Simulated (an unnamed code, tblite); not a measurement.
Cost and result up the ladder for `C#Cc1ccc(C#Cc2ccccc2)cc1` (26 atoms). Charge 0, multiplicity 1. Geometry: PBE-D4/def2-SVP.

The unnamed code on 2 threads of AMD EPYC 7R13 on a shared host and a share (18 GiB) of an NVIDIA H100 80GB HBM3; xTB runs through tblite. Times are rough, summed over both states, and most runs start from the orbitals of an earlier one. PBE0-D4/def2-TZVP serves as the yardstick here, not as an exact answer. The other state is a doublet.

The xTB rows come from tblite. Single mean-field runs in def2-TZVP are fitted with def2-universal-jkfit. HOMO above LUMO, or a gap near zero within one spin, warns that the state may not be the lowest or that an electron is smeared out.

Raw xTB energies of ions are shifted by several eV.

| level | functions | wall time | vertical IE (eV) | difference from PBE0-D4/def2-TZVP (eV) | remarks |
| --- | --- | --- | --- | --- | --- |
| GFN2-xTB | 74 | – | 12.36 | 4.43 | – |
| GFN1-xTB | 84 | – | 13.28 | 5.36 | – |
| BLYP-D4/def2-TZVP (with forces) | 556 | 9.1 s | 7.52 | -0.41 | gap within one spin near zero (+1 doublet) |
| PBE-D4/def2-TZVP | 556 | 11 s | 7.67 | -0.26 | gap within one spin near zero (+1 doublet) |
| PBE0-D4/def2-TZVP (with forces) | 556 | 12 s | 7.93 | 0.00 | – |
